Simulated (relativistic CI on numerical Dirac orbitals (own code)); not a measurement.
Electric-dipole transitions in Og XLII

Method of calculation: Dirac-Coulomb-Breit CI, KLI orbitals optimised for each configuration, a model potential for QED, unscaled Slater integrals (own radial code, finite nucleus).

CI space (outside the closed core [Kr] 4d10): 4f¹⁴5s²5p⁶5d⁹, 4f¹⁴5s²5p⁶5d⁸5f, 4f¹⁴5s²5p⁵5d¹⁰, 4f¹⁴5s²5p⁶5d⁸6s, 4f¹⁴5s²5p⁶5d⁸5g, 4f¹⁴5s²5p⁵5d⁹5f, 4f¹⁴5s5p⁶5d¹⁰, 4f¹⁴5s²5p⁶5d⁷5f6s, 4f¹⁴5s²5p⁶5d⁸6p, 4f¹⁴5s²5p⁵5d⁹5g, 4f¹⁴5s5p⁶5d⁹5f, 4f¹⁴5s²5p⁶5d⁷6s6p, 4f¹⁴5s²5p⁶5d⁷5f5g, 4f¹⁴5s²5p⁵5d⁹6s, 4f¹⁴5s²5p⁶5d⁸6f, 4f¹⁴5s²5p⁶5d⁸7p, 4f¹³5s²5p⁶5d¹⁰, 4f¹⁴5p⁶5d¹⁰5f, 4f¹⁴5p⁶5d¹⁰6p, 4f¹⁴5s²5p⁶5d⁷6s², 4f¹⁴5s²5p⁶5d⁶5f6s², 4f¹⁴5s²5p⁶5d⁶5g6s², 4f¹⁴5s²5p⁵5d⁷5f6s², 4f¹⁴5p⁶5d¹⁰6s, 4f¹⁴5p⁵5d¹⁰5f6s, 4f¹⁴5p⁶5d¹⁰5g, 4f¹⁴5p⁵5d¹⁰5f5g, 4f¹⁴5p⁶5d⁹6s², 4f¹⁴5p⁶5d⁸5f6s², 4f¹⁴5p⁵5d¹⁰6s², 4f¹⁴5p⁶5d⁸5g6s², 4f¹⁴5p⁵5d⁹5f6s². Double excitations out of closed p, d and f shells are left out; levels of such configurations are missing from the list, as are those of other unlisted configurations, and high levels can miss mixing partners.

```csv
λ vac (Å),Lower,Upper,A (s⁻¹),log gf,S velocity/length
23.379,4f¹⁴5s²5p⁶5d⁹ ²D5/2 [1],4f¹⁴5s²5p⁵5d⁹6s ²F°7/2 [242],4.74e+12,0.49,0.84
30.433,4f¹⁴5s²5p⁶5d⁹ ²D5/2 [1],4f¹⁴5s²5p⁶5d⁸6p ²F°7/2 [113],4.27e+12,0.68,0.80
30.436,4f¹⁴5s²5p⁶5d⁹ ²D5/2 [1],4f¹⁴5s²5p⁶5d⁸6p ²P°3/2 [112],4.19e+12,0.37,0.80
30.580,4f¹⁴5s²5p⁶5d⁹ ²D3/2 [2],4f¹⁴5s²5p⁶5d⁸6p ²D°3/2 [115],6.36e+12,0.55,0.80
30.616,4f¹⁴5s²5p⁶5d⁹ ²D5/2 [1],4f¹⁴5s²5p⁶5d⁸6p ²D°5/2 [111],3.41e+12,0.46,0.80
38.706,4f¹⁴5s²5p⁶5d⁹ ²D5/2 [1],4f¹⁴5s²5p⁶5d⁸5f ²P°3/2 [77],1.30e+13,1.07,0.72
38.873,4f¹⁴5s²5p⁶5d⁹ ²D5/2 [1],4f¹⁴5s²5p⁶5d⁸5f ²F°7/2 [76],1.27e+13,1.36,0.73
38.964,4f¹⁴5s²5p⁶5d⁹ ²D3/2 [2],4f¹⁴5s²5p⁶5d⁸5f ²F°5/2 [102],1.33e+13,1.26,0.73
39.050,4f¹⁴5s²5p⁶5d⁹ ²D5/2 [1],4f¹⁴5s²5p⁶5d⁸5f ²D°5/2 [75],1.14e+13,1.19,0.68
39.732,4f¹⁴5s²5p⁶5d⁹ ²D3/2 [2],4f¹⁴5s²5p⁶5d⁸5f ²D°3/2 [101],1.03e+13,0.99,0.67
42.329,4f¹⁴5s²5p⁶5d⁹ ²D3/2 [2],4f¹⁴5s²5p⁶5d⁸5f ²P°1/2 [88],4.88e+12,0.42,0.65
44.289,4f¹⁴5s²5p⁶5d⁸5f ⁴D°5/2 [3],4f¹⁴5s²5p⁵5d⁹5f ⁴D3/2 [177],2.26e+12,0.43,0.88
44.351,4f¹⁴5s²5p⁶5d⁸5f ⁴D°5/2 [3],4f¹⁴5s²5p⁶5d⁸5g ⁴F5/2 [176],1.35e+12,0.38,0.93
44.432,4f¹⁴5s²5p⁶5d⁸5f ⁴P°3/2 [4],4f¹⁴5s²5p⁵5d⁹5f ⁴D3/2 [177],1.92e+12,0.36,0.92
44.681,4f¹⁴5s²5p⁶5d⁸5f ⁴P°3/2 [4],4f¹⁴5s²5p⁵5d⁹5f ⁴P1/2 [173],4.35e+12,0.42,0.88
45.552,4f¹⁴5s²5p⁶5d⁸5f ⁴H°11/2 [9],4f¹⁴5s²5p⁶5d⁸5g ²G9/2 [172],1.14e+12,0.55,0.90
45.749,4f¹⁴5s²5p⁶5d⁸5f ²I°13/2 [6],4f¹⁴5s²5p⁶5d⁸5g ²I11/2 [164],9.91e+11,0.57,0.90
46.118,4f¹⁴5s²5p⁶5d⁸5f ⁴H°13/2 [19],4f¹⁴5s²5p⁵5d⁹5f ⁴G11/2 [189],1.70e+12,0.81,0.90
46.413,4f¹⁴5s²5p⁶5d⁸5f ⁴I°15/2 [15],4f¹⁴5s²5p⁵5d⁹5f ⁴H13/2 [183],2.30e+12,1.02,0.90
46.580,4f¹⁴5s²5p⁶5d⁸5f ²G°7/2 [10],4f¹⁴5s²5p⁶5d⁸5g ²H9/2 [161],1.22e+12,0.60,1.12
46.739,4f¹⁴5s²5p⁶5d⁸5f ²H°9/2 [12],4f¹⁴5s²5p⁶5d⁸5g ²I11/2 [164],1.03e+12,0.61,1.16
46.833,4f¹⁴5s²5p⁶5d⁸5f ⁴H°11/2 [9],4f¹⁴5s²5p⁶5d⁸5g ²I13/2 [151],7.74e+11,0.55,1.25
47.291,4f¹⁴5s²5p⁶5d⁸5f ²I°13/2 [6],4f¹⁴5s²5p⁶5d⁸5g ²K15/2 [143],1.47e+12,0.90,1.30
48.001,4f¹⁴5s²5p⁶5d⁸5f ²I°13/2 [6],4f¹⁴5s²5p⁵5d⁹5f ²H11/2 [138],1.29e+12,0.73,0.89
48.048,4f¹⁴5s²5p⁶5d⁹ ²D3/2 [2],4f¹⁴5s²5p⁶5d⁸5f ⁴G°5/2 [72],9.50e+11,0.29,0.67
48.090,4f¹⁴5s²5p⁶5d⁹ ²D5/2 [1],4f¹⁴5s²5p⁶5d⁸5f ²G°7/2 [29],9.20e+11,0.41,0.68
48.129,4f¹⁴5s²5p⁶5d⁹ ²D5/2 [1],4f¹⁴5s²5p⁶5d⁸5f ²F°5/2 [28],9.63e+11,0.30,0.62
48.653,4f¹⁴5s²5p⁶5d⁸5f ⁴H°13/2 [19],4f¹⁴5s²5p⁶5d⁸5g ⁴I15/2 [159],1.24e+12,0.85,1.20
49.003,4f¹⁴5s²5p⁶5d⁸5f ⁴G°11/2 [23],4f¹⁴5s²5p⁶5d⁸5g ⁴H13/2 [171],1.25e+12,0.80,1.22
49.348,4f¹⁴5s²5p⁶5d⁸5f ⁴I°15/2 [15],4f¹⁴5s²5p⁶5d⁸5g ⁴K17/2 [144],1.42e+12,0.97,1.30
```

Terms are leading LS components. Brackets give the number of a level in order of energy, since labels repeat. The list gives strong lines, with weight on those to low levels, among the lowest 400 of 6510 levels, so that lines to higher ones, which can be the strongest, are missing. Levels whose partners in the same complex of configurations lie outside the list can be far off, and so can their lines. Rates are taken at the computed energies, electric ones in the length gauge. A velocity-to-length ratio far from 1 marks an uncertain rate.

At this charge energies of transitions that change n are usually good to better than 1 %, and those within a shell (Δn = 0) to a few per cent.

LS names give the leading component of a level, which can be under half, so a name can repeat, a term be missing and a line seem to break the LS rules.

The run behind this took 8.7 s on one thread of Intel Xeon 6975P-C (Granite Rapids). The host was shared, so the time is rough.
